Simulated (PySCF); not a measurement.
Isomers of C3H6S. All species are isolated molecules in the gas phase. One relaxed conformer stands for each flexible species; it need not be the lowest. Strings in code marks are SMILES.

Calculation: PBE-D3(BJ)/def2-TZVP // PBE0-D3(BJ)/def2-TZVP run with PySCF. Excitations are Tamm–Dancoff values on a coarser integration grid. The basis has no diffuse functions, so Rydberg states are missing or too high.

| species | S1 excitation (TDA) (eV) | HOMO–LUMO gap (eV) | S1–T1 gap (TDA) (eV) | LUMO (eV) |
|---|---|---|---|---|
| `C/C=C/S` (C–C–S–H torsion 0°) | 4.83 | 4.45 | 1.05 | -0.68 |
| `CCC=S` (C–C–C–S torsion 120°) | 2.39 | 2.15 | 0.54 | -3.03 |
| `C=C(C)S` (C–C–S–H torsion 0°) | 4.89 | 4.56 | 0.99 | -0.78 |
| `C1CSC1` | 4.40 | 4.20 | 0.52 | -0.83 |
